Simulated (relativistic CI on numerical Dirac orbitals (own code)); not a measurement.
Calculated levels, Cm LXIX

Method of calculation: Dirac-Coulomb-Breit CI, separate exchange-only KLI orbitals for each configuration, a model potential for QED, unscaled Slater integrals (own radial code, finite nucleus).

Configuration list (outside the closed core [Ne]): 3s2.3p6.3d10, 3s2.3p6.3d9.4s, 3s2.3p6.3d9.4p, 3s2.3p6.3d9.4d, 3s2.3p5.3d10.4s, 3s2.3p6.3d9.4f, 3s2.3p5.3d10.4p, 3s2.3p6.3d8.4s2, 3s2.3p6.3d8.4s.4p, 3s2.3p5.3d10.4d, 3s2.3p6.3d9.5s, 3s2.3p6.3d8.4s.4d, 3s2.3p6.3d8.4p2, 3s2.3p5.3d10.4f, 3s.3p6.3d10.4s, 3s2.3p5.3d9.4s2. Levels of other configurations are missing.

```tsv
No.	Configuration	Term	J	E (eV)	%	Lifetime (s)
41	3s2.3p6.3d9.4d	3G	4	4060.23	49	1.14e-12
42	3s2.3p6.3d9.4f	3F°	3	4061.51	55	1.50e-12
43	3s2.3p6.3d9.4f	3G°	4	4062.62	51	1.47e-12
44	3s2.3p6.3d9.4d	3D	2	4063.27	50	1.05e-12
45	3s2.3p6.3d9.4d	3F	3	4065.85	51	1.10e-12
46	3s2.3p6.3d9.4f	3H°	6	4077.83	100	2.73e-12
47	3s2.3p6.3d9.4f	1D°	2	4080.20	54	2.62e-12
48	3s2.3p6.3d9.4f	3F°	4	4086.96	64	2.64e-12
49	3s2.3p6.3d9.4f	3G°	5	4089.20	83	2.58e-12
50	3s2.3p6.3d9.4f	1F°	3	4090.17	47	2.55e-12
51	3s2.3p6.3d9.4f	1P°	1	4118.60	41	1.12e-15
52	3s2.3p6.3d9.4f	3H°	4	4285.12	85	1.52e-12
53	3s2.3p6.3d9.4f	3F°	2	4289.01	50	1.52e-12
54	3s2.3p6.3d9.4f	3G°	3	4296.50	70	1.46e-12
55	3s2.3p5.3d10.4p	3D	3	4307.48	100	1.01e-13
56	3s2.3p5.3d10.4p	1P	1	4307.66	56	1.05e-13
57	3s2.3p6.3d9.4f	3P°	2	4308.96	48	2.65e-12
58	3s2.3p6.3d9.4f	3H°	5	4313.15	47	2.65e-12
59	3s2.3p5.3d10.4p	3P	2	4315.02	67	9.95e-14
60	3s2.3p6.3d9.4f	3F°	3	4318.15	42	2.60e-12
61	3s2.3p6.3d9.4f	3G°	4	4320.05	46	2.58e-12
62	3s2.3p6.3d9.4f	1P°	1	4321.84	59	7.57e-16
63	3s2.3p5.3d10.4p	1S	0	4346.25	63	1.03e-13
64	3s2.3p5.3d10.4d	3P°	0	4523.94	100	9.50e-14
65	3s2.3p5.3d10.4d	3P°	1	4529.89	58	2.25e-14
66	3s2.3p5.3d10.4d	3F°	3	4530.24	53	8.86e-14
67	3s2.3p5.3d10.4d	3D°	2	4535.14	54	8.97e-14
68	3s2.3p5.3d10.4d	3F°	4	4612.23	100	1.67e-13
69	3s2.3p5.3d10.4d	1D°	2	4615.58	48	1.74e-13
70	3s2.3p5.3d10.4d	1P°	1	4615.73	62	2.37e-15
71	3s2.3p5.3d10.4d	3D°	3	4619.92	71	1.69e-13
72	3s2.3p5.3d10.4f	3D	1	4831.66	100	1.93e-13
73	3s2.3p5.3d10.4f	3G	4	4839.69	54	1.74e-13
74	3s2.3p5.3d10.4f	3D	2	4840.90	60	1.86e-13
75	3s2.3p5.3d10.4f	3F	3	4846.10	52	1.78e-13
76	3s2.3p5.3d10.4f	3G	5	4861.80	100	1.84e-13
77	3s2.3p5.3d10.4f	1F	3	4868.15	46	1.94e-13
78	3s2.3p5.3d10.4f	3F	4	4873.97	71	1.86e-13
79	3s2.3p5.3d10.4f	1D	2	4878.46	65	1.08e-13
80	3s2.3p5.3d10.4s	3P°	0	4900.61	100	1.90e-14
81	3s2.3p5.3d10.4s	3P°	1	4902.80	66	1.40e-14
82	3s2.3p5.3d10.4p	3D	1	5055.82	74	1.89e-14
83	3s2.3p6.3d9.5s	3D	3	5059.67	100	2.15e-14
84	3s2.3p6.3d9.5s	1D	2	5060.76	60	2.16e-14
85	3s2.3p5.3d10.4p	3P	0	5080.91	64	1.97e-14
86	3s.3p6.3d10.4s	3S	1	5271.93	99	1.91e-14
87	3s2.3p6.3d9.5s	3D	1	5291.33	100	2.17e-14
88	3s2.3p6.3d9.5s	3D	2	5291.66	60	2.11e-14
89	3s.3p6.3d10.4s	1S	0	5293.21	100	2.00e-14
90	3s2.3p5.3d10.4p	3P	1	5473.05	50	1.78e-14
91	3s2.3p5.3d10.4p	3D	2	5473.16	50	1.81e-14
92	3s2.3p5.3d10.4d	3F°	2	5692.64	74	1.74e-14
93	3s2.3p5.3d10.4d	3D°	1	5696.47	50	4.50e-15
94	3s2.3p5.3d10.4d	3P°	2	5777.12	47	1.95e-14
95	3s2.3p5.3d10.4d	3F°	3	5777.71	44	1.91e-14
96	3s2.3p6.3d8.4s2	3F	4	5949.92	83	1.27e-11
97	3s2.3p6.3d8.4s2	1D	2	5963.58	48	1.21e-11
98	3s2.3p6.3d8.4s2	1S	0	5994.53	55	8.10e-12
99	3s2.3p5.3d10.4f	3G	3	6002.57	73	1.93e-14
100	3s2.3p5.3d10.4f	3F	2	6011.19	44	1.85e-14
101	3s2.3p5.3d10.4f	3D	3	6029.14	54	1.98e-14
102	3s2.3p5.3d10.4f	3G	4	6031.08	41	1.93e-14
103	3d8(3F).4s<4F>.4p	5D°	4	6085.37	30	2.20e-11
104	3d8(3F).4s<4F>.4p	3G°	5	6097.33	44	2.22e-11
105	3s2.3p6.3d8.4s.4p	3F°	4	6099.36	26	8.51e-12
106	3d8(1D).4s<2D>.4p	3D°	2	6099.59	28	2.80e-11
107	3d8(3F).4s<2F>.4p	3D°	3	6100.00	36	7.28e-12
108	3d8(3P).4s<4P>.4p	3D°	3	6111.64	32	1.59e-11
109	3d8(1D).4s<2D>.4p	1D°	2	6112.70	24	1.02e-11
110	3d8(1D).4s<2D>.4p	3D°	1	6112.88	34	9.17e-12
```

Energies count from the lowest computed level; ° marks odd parity; lifetimes are radiative, by E1, M1, E2, M2 decay to levels of this space only. Percentages are summed over parent terms; the parents shown are those of the largest component, closed shells are left out there, and <> holds an intermediate term.

The mean weight of the leading LS term, summed over parents, in these 70 levels is 61 %, and that of the leading jj configuration (from the same eigenvectors) 99 %, so jj coupling describes them better and the LS labels are nominal.

At this charge energies of transitions that change n are usually good to better than 1 %, and those within a shell (Δn = 0) to a few per cent.

LS names give the leading component of a level, which can be under half, so a name can repeat, a term be missing and a line seem to break the LS rules.

The run behind this took 1.9 s (wall time) on one thread (processor not recorded).
